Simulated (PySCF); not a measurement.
# 31P chemical shifts

How the numbers were obtained: structure optimised with GFN2-xTB, σ from GIAO-PBE0/pcSseg-1, in PySCF 2.14.0 with density-fitted response routines (in vacuum, rapidly exchanging positions averaged, a single conformation, non-relativistic Hamiltonian).

Shieldings were converted by a linear fit to measured shifts: 31P (scatter 18.1 ppm rms vs H3PO4, solution or neat liquid). Occasional misses reach two or three times the rms, and more in compound classes unlike the fitted ones.

Question: Give the 31P shifts of `CC#CP1(=O)CCC(=O)CC1`, `Cc1cccc([P@@](C)(=O)O)c1`.

Answer: 
```
                compound                                        environment  δ (ppm)
    CC#CP1(=O)CCC(=O)CC1  phosphorus bonded to 3 C, O, in a 6-membered ring    -13.5
Cc1cccc([P@@](C)(=O)O)c1                      phosphorus bonded to 2 C, 2 O     31.5
```

Question: Order these by 31P shift, lowest first.
A. COc1ccc([P@H](C)=O)cc1
B. c1cc(P2CCC2)ccn1
C. FC(F)[Si@H](F)[SiH2]P
D. CC(C)(C)c1occ(C=O)p1
E. Cc1cpc(C2CC2)cn1

Answer: C (-255.7 ppm, phosphorus bonded to Si, 2 H), A (-6.6 ppm, phosphorus bonded to 2 C, O, H), B (22.7 ppm, phosphorus bonded to 3 C, in a 4-membered ring), D (100.8 ppm, phosphorus bonded to 2 C, in a 5-membered ring), E (210.1 ppm, phosphorus bonded to 2 C, in a 6-membered ring).

Cost: 7 timed runs behind this (PBE0/pcSseg-1 NMR shielding; inputs of 13 to 22 atoms) needed 23 s to 3 min of wall time each (median 60 s), on one thread of Arm Neoverse V1 or Arm Neoverse V2 (where recorded). Some hosts were shared with other jobs.
